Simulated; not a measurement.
Results of a calculation; reference values are marked as such.
Pa29+, configuration [Kr] 4d10 4f13.5 5s2 5f0.5 (fractional occupations, a model configuration). Level of theory: scalar-relativistic Kohn-Sham, PBE, spin-polarised, spherical densities, finite nucleus; open shells are filled with parallel spins first (spin-orbit coupling, left out, can overturn this in heavy ions); Fermi nuclear charge, rms radius 5.6995 fm (a radial shooting solver on a logarithmic mesh with Libxc functionals).

Normalised radial functions P(r) = r R(r), r in bohr:

| r | 5f up |
|---|---|
| 0.001406 | 0.0000 |
| 0.002097 | 0.0000 |
| 0.003129 | 0.0000 |
| 0.004668 | 0.0000 |
| 0.006963 | 0.0001 |
| 0.01039 | 0.0003 |
| 0.0155 | 0.0011 |
| 0.02312 | 0.0045 |
| 0.03449 | 0.0169 |
| 0.05145 | 0.0576 |
| 0.07676 | 0.1698 |
| 0.1145 | 0.4083 |
| 0.1708 | 0.7292 |
| 0.2548 | 0.8056 |
| 0.3802 | 0.1773 |
| 0.5672 | -0.9341 |
| 0.8529 | -1.2655 |
| 1.272 | -0.5024 |
| 1.898 | -0.0452 |

5f up: eigenvalue -617.21 eV, 1 radial node at r = 0.407 bohr, <r> = 0.777 bohr, 90 % of the charge inside 1.12 bohr.

Run time: the calculation behind this took 0.32 s (wall time) on one thread (processor not recorded).
